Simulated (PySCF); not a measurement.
B(Cl)(Me)(SiH3) (CH6BClSi), SMILES ClB([SiH3])C. Heavy atoms are numbered as in [B:1]([Cl:2])([CH3:3])[SiH3:7]. Hydrogens are named by the atom that carries them.

Geometry: B3LYP-D3(BJ)/def2-SVP. The structure was generated by enumeration, and PubChem lists no compound with its InChIKey, so it may never have been made.

Computed with PBE/def2-TZVP (PySCF).

Atomic charges (e), one atom of each kind:

```csv
atom,meta-Löwdin,Löwdin,Mulliken
B1,0.00,-0.99,0.14
Cl2,-0.05,0.59,…
C3 (CH3),-0.46,-0.29,-0.37
H on C3,0.15,0.17,…
Si7 (SiH3),0.26,0.26,-0.04
H on Si7,-0.07,-0.02,…
```

Q: Some entries are withheld; supply them. (The exact figures need the calculation; the answer reports its results.)

A: 
- Cl2, Mulliken: -0.10
- H on C3, Mulliken: 0.15
- H on Si7, Mulliken: -0.03

Computed Mayer and Wiberg (Löwdin basis) orders of the bonds:
```json
[
 {"bond": "B1–Cl2", "Mayer": "1.35", "Wiberg": "2.15"},
 {"bond": "B1–C3", "Mayer": "1.05", "Wiberg": "1.43"},
 {"bond": "B1–Si7", "Mayer": "0.97", "Wiberg": "1.16"}
]
```
